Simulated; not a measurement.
A set of 12 reactions (ligand exchange), with CCSD(T)/CBS values in kJ/mol:

| reaction | ΔE |
| --- | --- |
| `C[SiH2][SiH2]O` + `C[SiH](S)Cl` → `C[SiH2]S[SiH](C)Cl` + `O[SiH3]` | -82.0 |
| `[NH2][AlH][N]([SiH3])[SiH3]` + HCl → `[NH2][AlH][Cl]` + `[SiH3]N[SiH3]` | -63.9 |
| `[NH2][Sn]([NH2])([NH2])[NH2]` + HCl → `[NH2][Sn]([NH2])([NH2])[Cl]` + NH₃ | -99.1 |
| `P[SiH]1CS1` + `N=C=O` → `O=C=NP` + `C1[SiH2]S1` | 39.4 |
| `C[CH2][In]([F])[Cl]` + `CC(C)(C)O` → `CC(C)(C)[O][In]([F])[Cl]` + `CC` | -34.6 |
| `CC[Si](N)(O)F` + H–F → `N[Si](O)(F)F` + `CC` | -157.0 |
| `F[SiH2]N[SiH](F)F` + H₂Se → `F[SiH](F)[SeH]` + `N[SiH2]F` | 19.7 |
| `[SiH3][SiH2]OBCl` + HBr → `ClBBr` + `O[SiH2][SiH3]` | 62.1 |
| `[SiH3][S][GaH][SiH3]` + `[SiH3]C1=CN1` → `[SiH3]C1=CN1[SiH3]` + `[SiH3][GaH][SH]` | 35.5 |
| `[CH3][GeH2][GeH3]` + H₂S → `[CH3][GeH2][SH]` + GeH₄ | -16.7 |
| `FC([SiH3])B[SiH3]` + `NB(F)F` → `FB(F)N[SiH3]` + `BC(F)[SiH3]` | -56.4 |
| `BC(C=O)[SiH2]Cl` + `[SH][GeH2][Cl]` → `Cl[SiH2][S][GeH2][Cl]` + `BCC=O` | -54.0 |

Calculated with an electronic-structure code (gas phase, PBE0-D4/def2-TZVP geometries, no zero-point term in ΔE). CBS: MP2 limit from def2 TZ/QZ plus the TZ coupled-cluster correction, frozen cores. This one scheme is used for every species. DFT in def2-TZVPP. B3LYP here is the variant with VWN-RPA as its local correlation; programs differ in this. Elements past krypton have def2 core potentials. For Br, Ga, Ge, In, Se, Sn outer-core shells are correlated without core-valence functions, which leaves a few kJ/mol of doubt a bond. Scalar relativity is left out up to krypton. One conformer a species, not always the lowest.

(1) Give the mean, mean absolute and largest difference (level minus CCSD(T)/CBS, kJ/mol) for: PBE0-D4, B3LYP-D4, ωB97X-V, B2PLYP, PBE, r2SCAN, PBE0, B3LYP, CCSD(T)/def2-TZVPP, HF/def2-QZVPP, MP2/def2-QZVPP, SCS-MP2/def2-QZVPP, HF/CBS(def2), MP2/CBS(def2). (Estimate.)

The largest T1 diagnostic in the set is 0.018, for `N=C=O` (customary mark 0.02).

CCSD(T)/CBS is a level of theory with its own doubt, and the functionals carry their triple-zeta basis error, so these figures describe this set and don't rank the functionals.

Answers

(1) The calculation gave: 
| level | mean | mean absolute | largest |
| --- | --- | --- | --- |
| PBE0-D4 | 2.7 | 5.9 | 16.0 |
| B3LYP-D4 | -0.7 | 3.5 | 7.3 |
| ωB97X-V | -0.4 | 2.8 | -5.3 |
| B2PLYP | -2.4 | 4.9 | -11.3 |
| PBE | 2.9 | 8.6 | 22.0 |
| r2SCAN | -0.5 | 4.8 | -9.2 |
| PBE0 | 1.7 | 6.9 | 15.7 |
| B3LYP | -2.4 | 7.7 | 15.1 |
| CCSD(T)/def2-TZVPP | 2.1 | 3.1 | 6.4 |
| HF/def2-QZVPP | -10.1 | 15.4 | -36.0 |
| MP2/def2-QZVPP | -2.3 | 2.7 | -11.5 |
| SCS-MP2/def2-QZVPP | -3.5 | 4.1 | -11.8 |
| HF/CBS(def2) | -10.2 | 15.5 | -36.3 |
| MP2/CBS(def2) | -3.0 | 3.5 | -13.0 |

Wall times of runs on species here (2 to 17 atoms): PBE0-D4/def2-TZVPP single point (46 runs), 0.15 to 18 s each on 2 to 8 threads, plus one NVIDIA H100 GPU for 5 of the runs; wB97X-V/def2-TZVPP single point (46 runs), 0.4 to 20 s each on 2 to 8 threads, plus one NVIDIA H100 GPU for 5 of the runs; CCSD(T)/def2-TZVPP single point (46 runs), 0.25 s to 19 min each on 2 to 8 threads, plus one NVIDIA H100 GPU for 8 of the runs; PBE0-D4/def2-TZVP vibrational analysis (36 runs), 1.2 s to 3.4 min each on 2 to 8 threads, plus one NVIDIA H100 GPU for one of the runs. They ran on various AMD EPYC, Arm Neoverse and Intel Xeon processors (where recorded). Some hosts and some GPUs were shared with other jobs. The program was a development build.
